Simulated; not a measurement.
Md62+, 39 electrons, occupied as [Kr] 4d3. Calculated with a radial shooting solver on a logarithmic mesh with Libxc functionals: scalar-relativistic Kohn-Sham, PBE, spin-unpolarised, spherical densities, point nucleus.

Local quantities along the radius. ELF = 1/(1 + alpha^2) is the electron localisation function; alpha = (tau - tau_W)/tau_unif compares the Pauli kinetic energy density with that of the uniform gas; s = |grad rho|/(2 (3 pi^2)^(1/3) rho^(4/3)) is the reduced gradient. tau is taken from the large components.

r (bohr),ELF,alpha,s
0.0005648,1.000,0.01409,1.309
0.0007237,1.000,0.01593,1.137
0.0009274,1.000,0.01833,1.001
0.001198,1.000,0.02168,0.8911
0.001535,0.999,0.02625,0.8103
0.001967,0.999,0.03290,0.7518
0.002521,0.998,0.04305,0.7132
0.003256,0.996,0.06008,0.6931
0.004173,0.992,0.08862,0.6919
0.005348,0.980,0.1411,0.7078
0.006908,0.942,0.2485,0.7378
0.008852,0.825,0.4609,0.7644
0.01134,0.579,0.8519,0.7453
0.01465,0.364,1.322,0.6091
0.01878,0.363,1.325,0.3993
0.02406,0.550,0.9053,0.2881
0.03083,0.728,0.6117,0.3218
0.03983,0.737,0.5976,0.4300
0.05104,0.525,0.9509,0.5015
0.06541,0.332,1.419,0.3603
0.08449,0.523,0.9555,0.2018
0.1083,0.746,0.5839,0.3196
0.1387,0.655,0.7264,0.5632
0.1792,0.250,1.734,0.5853
0.2297,0.470,1.063,0.3041
0.2943,0.792,0.5123,0.6099
0.3771,0.663,0.7123,1.422
0.4872,0.150,2.382,3.933
0.6243,0.003,17.37,14.33
0.8,0.000,327.6,79.90

On this mesh the ELF has minima near r = 0.017, 0.065, 0.18 bohr, which separate the shells, and maxima near 0.035 (0.76), 0.12 (0.75), 0.29 (0.79).

Time and hardware: the run behind this needed 0.13 s on one thread (processor not recorded).
